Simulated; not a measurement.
Reactions of CH7ClSi2, SMILES `C[SiH2][SiH2]Cl`.

Program: an electronic-structure code. Geometries: PBE0-D4/def2-TZVP. ΔE: electronic, gas phase. CCSD(T)/CBS is the MP2 limit (def2-TZVPP, def2-QZVPP) plus CCSD(T) − MP2 in def2-TZVPP, frozen cores. This one scheme is used for every species. Functionals use def2-TZVPP. def2 core potentials past Kr. For Br, Se, Sn outer-core shells are correlated without core-valence functions, which leaves a few kJ/mol of doubt a bond. Scalar relativity is left out up to krypton. One conformer a species, not always the lowest. Close contacts that the SMILES don't draw, and that count in the energies: Cl···Al 2.53 Å in `[AlH2][SiH2][SiH2]Cl`.

| reaction | CCSD(T)/CBS(def2) (eV) |
| --- | --- |
| `C[SiH2][SiH2]Cl` + `NCC[SiH2]F` → `NC[SiH2][SiH2]Cl` + `CC[SiH2]F` | 0.25 |
| `C[SiH2][SiH2]Cl` + `[CH3][SnH]([NH2])[F]` → `C[SiH2][SiH](C)Cl` + `[NH2][SnH2][F]` | -0.13 |
| `C[SiH2][SiH2]Cl` + `CCO` → `CCO[SiH2]C` + `[SiH3]Cl` | -0.98 |
| `C[SiH2][SiH2]Cl` + `OC(F)[SeH]` → `C[SiH2][SiH](F)Cl` + `OC[SeH]` | -1.95 |
| `C[SiH2][SiH2]Cl` + `SB(S)S` → `C[SiH2][SiH2]S` + `SB(S)Cl` | ? |
| `C[SiH2][SiH2]Cl` + `[AlH2][CH2]Cl` → `[AlH2][SiH2][SiH2]Cl` + `CCCl` | -0.15 |
| `C[SiH2][SiH2]Cl` + `O[SiH](O)C[SiH2]F` → `C[SiH2][SiH2][SiH2]F` + `O[SiH](O)CCl` | ? |
| `C[SiH2][SiH2]Cl` + `C[CH2][Al]([F])[Br]` → `C[SiH](F)[SiH2]Cl` + `C[CH2][AlH][Br]` | 0.64 |
| `C[SiH2][SiH2]Cl` + `C[SiH](O)N[SiH2]O` → `O[SiH2][SiH2][SiH2]Cl` + `CN[SiH](C)O` | ? |
| `C[SiH2][SiH2]Cl` + `C=NC=O` → `C=N[SiH2]C` + `O=C[SiH2]Cl` | -0.15 |

Question: Fill in the missing values. (Estimate.)

Answer: Computed: `C[SiH2][SiH2]Cl` + `SB(S)S` → `C[SiH2][SiH2]S` + `SB(S)Cl`: +0.19 eV; `C[SiH2][SiH2]Cl` + `O[SiH](O)C[SiH2]F` → `C[SiH2][SiH2][SiH2]F` + `O[SiH](O)CCl`: +1.97 eV; `C[SiH2][SiH2]Cl` + `C[SiH](O)N[SiH2]O` → `O[SiH2][SiH2][SiH2]Cl` + `CN[SiH](C)O`: +1.70 eV.

Largest T1 diagnostic: 0.016, for `C=NC=O`.

Wall times of runs on species here (5 to 15 atoms): PBE0-D4/def2-TZVPP single point (31 runs), 1.1 to 16 s each on 2 to 4 threads, plus one NVIDIA H100 GPU for 5 of the runs; PBE0-D4/def2-TZVP vibrational analysis (22 runs), 13 s to 7.8 min each on 2 to 4 threads, plus one NVIDIA H100 GPU for one of the runs. They ran on various AMD EPYC, Arm Neoverse and Intel Xeon processors (where recorded). Some hosts and some GPUs were shared, so the times are rough. The program was a development build.
